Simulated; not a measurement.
Program: an electronic-structure code.

Input file:

```yaml
crystal:
  periodic: [false, false, false]
  atoms:
    - { symbol: W, position_ang: [-0.08709, 0.01711, -0.007496] }
    - { symbol: O, position_ang: [-0.260681, -0.066514, 1.830857] }
    - { symbol: H, position_ang: [-0.536197, -0.137159, 2.759013] }
    - { symbol: F, position_ang: [1.791186, -0.030308, 0.078762] }
    - { symbol: Cl, position_ang: [-0.008432, 2.330485, -0.005693] }
    - { symbol: Cl, position_ang: [-2.390244, -0.048202, -0.27733] }
    - { symbol: F, position_ang: [-0.009055, -1.859794, -0.137842] }
    - { symbol: F, position_ang: [0.051012, 0.052982, -1.873172] }
basis:
  gaussian: { orbitals: def2-SVP }
hamiltonian:
  xc: pbe
md:
  timestep: 0.25
  n_steps: 25
  ensemble: nve
  temperature: 2000.0
  initial_velocities: maxwell_boltzmann
  seed: 717526
  friction: 0.01
```

Run as:

```bash
$ dft run input.yaml --threads 2 --pin off --max-ram 3072MiB --backend cpu --events-out ev --progress --plain --runs-dir out
```

Task: What happens when this is run?

Result: The program refused the input.

```
Error: invalid value for `md.friction`: only applies to ensemble: nvt_langevin or npt_langevin — drop it or switch ensemble
```

Time and hardware: the PBE/def2-SVP dynamics run behind this (8 atoms in its input) lasted 0.03 s of wall time on 2 threads of Arm Neoverse V1. The host was shared with other jobs. The program was a development build.
